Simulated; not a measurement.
Reactions of CH$_{7}$AlO$_{2}$Si (`[OH][AlH][CH2]O[SiH3]`).

Computed with an electronic-structure code on PBE0-D4/def2-TZVP structures; ΔE is electronic, products minus reactants. CCSD(T)/CBS is the MP2 limit (def2-TZVPP, def2-QZVPP) plus CCSD(T) − MP2 in def2-TZVPP, frozen cores. This one scheme is used for every species. Double bonds are as drawn, so ΔE can hold a change between cis and trans. Functionals use def2-TZVPP. B3LYP here is the variant with VWN-RPA as its local correlation; programs differ in this. For Br, Se outer-core shells are correlated without core-valence functions, which leaves a few kJ/mol of doubt a bond. Scalar relativity is left out up to krypton. Each species was taken in one conformer, which may not be the lowest. Close contacts that the SMILES don't draw, and that count in the energies: F···Al 2.04 Å in `[OH][AlH][S]BF`.

```
                                                                                reaction  B3LYP-D4 (eV)  ωB97M-V (eV)  ωB97X-V (eV)  HF/CBS(def2) (eV)  CCSD(T)/CBS(def2) (eV)
                         `[OH][AlH][CH2]O[SiH3]` + `FBS` → `[OH][AlH][S]BF` + `CO[SiH3]`          -1.41         -1.46         -1.46              -1.58                   -1.52
`[OH][AlH][CH2]O[SiH3]` + `F[Si](Cl)(Br)Br` → `[SiH3]O[CH2][AlH][Cl]` + `O[Si](F)(Br)Br`          -0.50         -0.52         -0.53              -0.68                   -0.53
                              `[OH][AlH][CH2]O[SiH3]` + H–F → `FCO[SiH3]` + `[OH][AlH2]`           0.24          0.29          0.21              -0.13                    0.39
       `[OH][AlH][CH2]O[SiH3]` + `C/N=C(/C)Cl` → `C/C(Cl)=N\[SiH3]` + `CO[CH2][AlH][OH]`           0.78          0.82          0.81               0.72                    0.87
                `[OH][AlH][CH2]O[SiH3]` + `N[SiH3]` → `[OH][AlH][NH][SiH3]` + `CO[SiH3]`          -1.27         -1.20         -1.23              -1.52                   -1.26
                    `[OH][AlH][CH2]O[SiH3]` + `C=CCO` → `C=[CH][AlH][OH]` + `OCCO[SiH3]`          -0.34         -0.33         -0.35              -0.57                   -0.35
       `[OH][AlH][CH2]O[SiH3]` + `FC[SiH](F)S` → `[OH][AlH][CH2]O[SiH2]F` + `C[SiH](F)S`          -2.75         -2.76         -2.71              -2.96                   -2.84
                      `[OH][AlH][CH2]O[SiH3]` + `C[SeH]` → `C[Se][AlH][OH]` + `CO[SiH3]`          -1.38         -1.33         -1.35              -1.61                   -1.41
                           `[OH][AlH][CH2]O[SiH3]` + CH₃SH → `[SiH3]OCCS` + `[OH][AlH2]`           0.10          0.12          0.07              -0.12                    0.08
                           `[OH][AlH][CH2]O[SiH3]` + `BO` → `B[O][AlH][OH]` + `CO[SiH3]`          -1.66         -1.57         -1.60              -2.04                   -1.62
```

Largest T1 diagnostic: 0.014, for `[OH][AlH][S]BF`.

Wall-clock times of runs on species here (2 to 13 atoms): PBE0-D4/def2-TZVPP single point (27 runs), 0.15 to 12 s each on 2 to 4 threads, plus one NVIDIA H100 GPU for one of the runs; wB97X-V/def2-TZVPP single point (27 runs), 0.4 to 27 s each on 2 to 4 threads, plus one NVIDIA H100 GPU for one of the runs; wB97M-V/def2-TZVPP single point (27 runs), 0.55 to 38 s each on 2 to 4 threads, plus one NVIDIA H100 GPU for one of the runs; MP2/def2-QZVPP single point (21 runs), 4.5 to 55 s each on 2 to 4 threads, plus one NVIDIA H100 GPU for one of the runs; CCSD(T)/def2-QZVPP single point (6 runs), 0.75 s to 3.1 min each on 2 to 4 threads; PBE0-D4/def2-TZVP vibrational analysis (22 runs), 1.2 s to 6.6 min each on 2 to 4 threads. They ran on various AMD EPYC, Arm Neoverse and Intel Xeon processors (where recorded). Some hosts and some GPUs were shared, and the program was a development build.
